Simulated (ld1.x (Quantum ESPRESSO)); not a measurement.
actinium (Ac), TM: configuration errors across variants

* Element: Ac (Z = 89)
* Generator: ld1.x (Quantum ESPRESSO) 7.5
* Type: norm-conserving Troullier–Martins (Kleinman–Bylander form)
* Functional: PBE
* Relativity: fully relativistic
* Frozen core: [Xe] 4f14 5d10 6s2
* Valence charge: 9
* Reference configuration: 6p6 6d1 7s2 7p0
* Partial waves: 7s (bound): rc 2.90 bohr; 6p (bound): rc 2.80 bohr; 5f channel at 0.35 Ry: rc 2.40 bohr; 6d (bound): rc 3.10 bohr
* Local potential: the d channel
* Core correction: none

Open shells are filled in proportion to 2j + 1 (rel_dist='average').

All-electron excitation energies from the reference (eV): (1) 6p6 6d1 7s1 7p0 6.260; (2) 6p6 6d1 7s0 7p0 17.499; (3) 6p6 6d0 7s0 7p0 34.527; (4) 6p6 6d0 7s2 7p1 1.350; (5) 6p6 6d1 7s0 7p2 5.709; (6) 6p6 6d2 7s0 7p0 7.573; (7) 6p6 6d1 7s1.5 7p0 2.539.

A true bound ghost makes a file unfit for plane-wave use even where its test errors are small: the radial tests pick states by their node count and pass the ghost by.

Errors AE − PS in meV (a dash: test not solved or not reliable):

| change | (1) | (2) | (3) | (4) | (5) | (6) | (7) | bound ghosts |
| --- | --- | --- | --- | --- | --- | --- | --- | --- |
| base | -19 | +16 | +77 | +12 | +97 | -15 | -7.1 | s |
| wave 6p (bound): rc 2.80 bohr becomes 6p (bound): rc 2.02 bohr | -16 | +18 | +77 | -14 | +52 | -12 | -5.3 | s |
| wave 6p (bound): rc 2.80 bohr becomes 6p (bound): rc 3.12 bohr | -19 | +16 | +81 | +27 | +121 | -15 | -7.3 | s |
| wave 6p (bound): rc 2.80 bohr becomes 6p (bound): rc 3.74 bohr | -19 | +17 | +90 | +46 | +152 | -14 | -7.4 | s |
| wave 6p (bound): rc 2.80 bohr becomes 6p (bound): rc 4.18 bohr | -19 | +16 | +87 | +35 | +132 | -14 | -7.4 | s |

(1) Give the same row for: wave 6p (bound): rc 2.80 bohr becomes 6p (bound): rc 2.44 bohr.

Results:

(1) -17, +18, +76, -4.8, +69, -13, -6.3; bound ghosts: s.

Time and hardware: 6 timed runs behind this took 2.9 to 3.1 s of wall time each (median 3 s), on one thread (processor not recorded).
